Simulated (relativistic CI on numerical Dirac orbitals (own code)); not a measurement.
Radial Dirac CI calculation of Ru¹²⁺.

Command:

```sh
python run_levels.py task.json out
```

Input:

```
atom Ru  Z=44  charge=12  electrons=32
nucleus A=102  rms_radius_fm=5.8252
hamiltonian dirac-coulomb  breit=off  qed=on  c_scale=1
orbitals kli  potential=per-configuration
slater_scale 1
correlation none
mixing on
grid step=0.0125 r_max=34.5
scf mixing=0.4 start=green max_iterations=150 tolerance=2e-08 node_fill=0.05
configurations
  [Ar] 3d10 4s2 4p2
  [Ar] 3d10 4s 4p3
  [Ar] 3d10 4p4
  [Ar] 3d10 4s2 4p 4d
  [Ar] 3d10 4s2 4d2
end
```

Output:

```
SCF 1: [Ar] 3d10 4s2 4p2
 iter      energy (Ha)   residual   last orbital (Ha)
    1     -4417.784333   4.29e+00    -16.15697
    2     -4467.625577   2.10e+00    -12.62946
    3     -4482.077277   1.92e-01     -9.94425
    4     -4482.283409   1.58e-01    -10.01176
    5     -4482.359765   4.26e-03     -9.80478
    6     -4482.359865   1.01e-03     -9.80265
    7     -4482.359898   1.92e-04     -9.80131
    8     -4482.359899   1.01e-05     -9.80144
    9     -4482.359899   3.97e-06     -9.80144
   10     -4482.359899   2.97e-09     -9.80143
SCF 2: [Ar] 3d10 4s 4p3
 iter      energy (Ha)   residual   last orbital (Ha)
    1     -4416.142344   4.30e+00    -16.15697
    2     -4466.292692   2.10e+00    -12.59596
    3     -4480.765766   1.91e-01     -9.89239
    4     -4480.974243   1.54e-01     -9.96377
    5     -4481.046144   3.85e-03     -9.75774
    6     -4481.046197   9.44e-04     -9.75617
    7     -4481.046235   1.73e-04     -9.75480
    8     -4481.046236   1.20e-05     -9.75494
    9     -4481.046236   5.54e-06     -9.75494
   10     -4481.046236   7.19e-09     -9.75493
SCF 3: [Ar] 3d10 4p4
 iter      energy (Ha)   residual   last orbital (Ha)
    1     -4414.268716   4.31e+00    -16.15697
    2     -4464.767922   2.10e+00    -12.56573
    3     -4479.275869   1.90e-01     -9.84904
    4     -4479.481877   1.53e-01     -9.92037
    5     -4479.552687   3.23e-03     -9.71211
    6     -4479.552726   1.12e-03     -9.71103
    7     -4479.552771   1.48e-04     -9.70982
    8     -4479.552773   1.15e-05     -9.70992
    9     -4479.552773   4.14e-06     -9.70992
   10     -4479.552773   9.37e-09     -9.70992
SCF 4: [Ar] 3d10 4s2 4p 4d
 iter      energy (Ha)   residual   last orbital (Ha)
    1     -4415.121741   4.30e+00    -14.05377
    2     -4465.519616   2.10e+00    -10.44115
    3     -4480.010641   1.92e-01     -7.89758
    4     -4480.218114   1.57e-01     -7.97288
    5     -4480.292998   3.86e-03     -7.78671
    6     -4480.293072   1.01e-03     -7.78486
    7     -4480.293109   1.69e-04     -7.78371
    8     -4480.293110   1.44e-05     -7.78383
    9     -4480.293110   4.96e-06     -7.78383
   10     -4480.293110   4.54e-08     -7.78382
   11     -4480.293110   1.76e-08     -7.78382
SCF 5: [Ar] 3d10 4s2 4d2
 iter      energy (Ha)   residual   last orbital (Ha)
    1     -4412.391787   4.31e+00    -14.05377
    2     -4463.359684   2.10e+00    -10.42487
    3     -4477.903084   1.89e-01     -7.89377
    4     -4478.105801   1.51e-01     -7.97300
    5     -4478.173244   3.42e-03     -7.78966
    6     -4478.173293   1.04e-03     -7.78819
    7     -4478.173330   1.40e-04     -7.78714
    8     -4478.173331   1.33e-05     -7.78725
    9     -4478.173331   5.03e-06     -7.78725
   10     -4478.173331   2.39e-08     -7.78724
   11     -4478.173331   1.50e-08     -7.78724
orbital energies (Ha): 3s -29.9352  3p1/2 -26.5167  3p3/2 -25.6881  3d3/2 -19.6633  3d5/2 -19.5004  4s -11.1302  4p1/2 -9.9790  4p3/2 -9.8014
configuration averages (Ha): Dirac-Coulomb, Breit, QED
  4s2 4p2                      -4482.359899    0.000000    1.902702
  4s 4p3                       -4481.046236    0.000000    1.898768
  4p4                          -4479.552773    0.000000    1.894828
  4s2 4p 4d                    -4480.293110    0.000000    1.902551
  4s2 4d2                      -4478.173331    0.000000    1.902398
levels: no., configuration, term, J, E (cm-1), weight
   1 4s2 4p2                3P   0                0.0  0.85
   2 4s2 4p2                3P   1            27463.4  0.99
   3 4s2 4p2                3P   2            40286.5  0.67
   4 4s2 4p2                1D   2            78331.1  0.67
   5 4s2 4p2                1S   0           101869.9  0.83
   6 4s 4p3                 5S*  2           229404.4  0.94
   7 4s 4p3                 3D*  1           293938.3  0.77
   8 4s 4p3                 3D*  2           295521.2  0.75
   9 4s 4p3                 3D*  3           306153.0  0.93
  10 4s 4p3                 3P*  0           337032.7  0.95
  11 4s 4p3                 3P*  1           341234.0  0.79
  12 4s 4p3                 3P*  2           345772.2  0.60
  13 4s 4p3                 1D*  2           388306.9  0.61
  14 4s 4p3                 3S*  1           410993.4  0.55
lowest total energy -4480.724297 Ha
end: converged
```

Against the reference input this run has: nuclear radius 5.8252 fm, Breit term off, end of the grid at 34.5 bohr. The reference run ends at -4477.938603 Ha with Breit and QED terms. With a changed speed of light or nuclear radius the levels are not those of the real ion, and the QED model is not rescaled.
